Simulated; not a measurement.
Isolated molecules relaxed with PBE0-D4/def2-TZVP; ΔE leaves out vibrations. CCSD(T)/CBS adds triple-zeta CCSD(T) − MP2 to the extrapolated MP2 energy (def2 sets, frozen cores). DFT in def2-TZVPP. B3LYP here is the variant with VWN-RPA as its local correlation; programs differ in this. Each species was taken in one conformer, which may not be the lowest.

`BC=C1CC1` + `CNBN` → `BNBNC` + `C=C1CC1`  (ligand exchange at a B–C bond)

`BC=C1CC1`:

Z-matrix (Å, degrees):
```
C
C 1 1.528
C 1 1.455 2 58.4
H 1 1.085 2 118.0 3 107.8
H 1 1.085 2 118.0 3 -107.8
H 2 1.085 1 118.1 3 107.7
H 2 1.085 1 118.1 3 -107.7
C 3 1.335 1 147.5 2 179.9
B 8 1.526 3 120.7 1 0.0
H 8 1.089 3 116.9 1 -179.9
H 9 1.198 8 119.3 3 0.1
H 9 1.198 8 121.4 3 -179.9
```

`CNBN`:

```xyz
11

C     0.795    0.902   -1.250
N     0.060    0.554   -0.062
B    -0.248   -0.753    0.358
N    -0.975   -1.030    1.536
H     0.202    1.513   -1.941
H     1.716    1.452   -1.022
H     1.077   -0.012   -1.774
H    -0.239    1.346    0.485
H     0.124   -1.674   -0.317
H    -1.328   -0.331    2.166
H    -1.184   -1.968    1.819
```

`BNBNC`:

Cartesian coordinates in Å:
```
B 0.588 -0.484 1.780
N 1.287 0.141 0.738
B 0.838 0.820 -0.463
N -0.355 0.562 -1.136
C -1.360 -0.448 -0.902
H -0.602 -0.582 1.741
H 1.202 -0.896 2.724
H 2.276 0.258 0.904
H 1.556 1.659 -0.933
H -0.550 1.153 -1.926
H -2.165 -0.096 -0.249
H -1.802 -0.765 -1.849
H -0.913 -1.324 -0.430
```

`C=C1CC1`:

Z-matrix (Å, degrees):
```
C
C 1 1.458
C 1 1.528 2 58.4
H 1 1.085 2 118.7 3 106.6
H 1 1.085 2 118.7 3 -106.6
C 2 1.314 1 148.4 3 180.0
H 3 1.085 1 117.7 2 108.3
H 3 1.085 1 117.7 2 -108.3
H 6 1.085 2 121.2 1 0.0
H 6 1.085 2 121.2 1 -180.0
```

Question: Is it downhill or uphill in electronic energy at CCSD(T)/CBS, and by how much? (An estimate is asked.)

Answer: Computed: Downhill: ΔE = -0.93 eV.

Question: What do these levels give: B3LYP-D4, ωB97X-V, B2PLYP, PBE0, SCS-MP2/def2-TZVPP, MP2/def2-QZVPP? (Best estimate.)

Answer: Computed: B3LYP-D4 -0.90, ωB97X-V -0.89, B2PLYP -0.89, PBE0 -0.85, SCS-MP2/def2-TZVPP -0.92, MP2/def2-QZVPP -0.90 eV.

Largest T1 diagnostic among the species: 0.013.

In def2-TZVPP, CCSD(T) changes the Hartree–Fock value by −0.11 eV (the triples alone add −0.01 eV) and MP2 changes it by −0.08 eV.

Wall-clock times of runs on species here (10 to 13 atoms): PBE0-D4/def2-TZVPP single point (4 runs), 1.4 to 3.3 s each; B3LYP-D4/def2-TZVPP single point (4 runs), 2.2 to 5.5 s each; wB97X-V/def2-TZVPP single point (4 runs), 3.5 to 10 s each; PBE0-D4/def2-TZVP relaxation (4 runs), 10 to 24 s each; CCSD(T)/def2-TZVPP single point (4 runs), 40 s to 2.1 min each; PBE0-D4/def2-TZVP vibrational analysis (3 runs), 63 s to 2.6 min each. They ran on 2 to 4 threads of various Arm Neoverse and Intel Xeon processors. The hosts were shared, and the program was a development build.
